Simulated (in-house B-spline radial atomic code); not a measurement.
Successive ionisation energies of lawrencium; each step leads to the configuration of the next row (after the last: [Xe] 4f14). Dirac energy differences include first-order Breit, QED and recoil terms. NIST's values go from ground level to ground level; the uncertainty of those that are theory runs from under 0.1 % in few-electron ions to several per cent in heavy many-electron ones. Computed with an all-electron radial atomic-structure program (B-spline basis): Dirac-Hartree-Fock, jj configuration that fills j = l - 1/2 first, finite nuclei.

A number in brackets counts the electrons of a j subshell.

```
  ion                configuration  ionisation energy (eV)  tabulated value (eV)  computed minus tabulated (eV)  highest orbital  largest mean radius (bohr)
Lr28+  [Xe] 4f14 5d3/2(4) 5d5/2(3)                   850.5                   852                           -1.5            5d5/2                     0.63407
Lr29+  [Xe] 4f14 5d3/2(4) 5d5/2(2)                   886.2                   888                           -1.8            5d5/2                     0.62945
Lr30+  [Xe] 4f14 5d3/2(4) 5d5/2(1)                   922.4                   922                            0.4            5d5/2                     0.62492
Lr31+           [Xe] 4f14 5d3/2(4)                   984.0                   985                           -1.0            5d3/2                     0.60403
Lr32+           [Xe] 4f14 5d3/2(3)                  1021.7                  1020                            1.7            5d3/2                     0.59944
Lr33+           [Xe] 4f14 5d3/2(2)                  1059.7                  1061                           -1.3            5d3/2                     0.59533
Lr34+           [Xe] 4f14 5d3/2(1)                  1098.1                  1098                            0.1            5d3/2                     0.59129
```

Timing: 8 timed runs behind this took 0.68 to 1.7 s of wall time each (median 1.1 s), on one thread (processor not recorded).
